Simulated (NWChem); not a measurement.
```
          SMILES          formula       geometry optimised at
-  -------------  ---------------  --------------------------
A      C=C(Cl)CC           C4H7Cl  B3LYP/6-31G* (spherical d)
B  C(#C)/C=C/C#N            C5H3N         PBE-D3(BJ)/def2-SVP
C   [NH2][Pb][F]  PbNH2F, singlet               PBE0/def2-SVP
D   [AgH]<-[OH2]            AgH3O         PBE-D3(BJ)/def2-SVP
```

Question: Rank by dipole moment, lowest first, as NWChem gives it at PBE/def2-SVP; def2 core potentials past Kr. Flexible species stand in one conformer each, which need not be the lowest.

Answer: A (1.48 D), C (3.20 D), B (3.92 D), D (5.66 D)
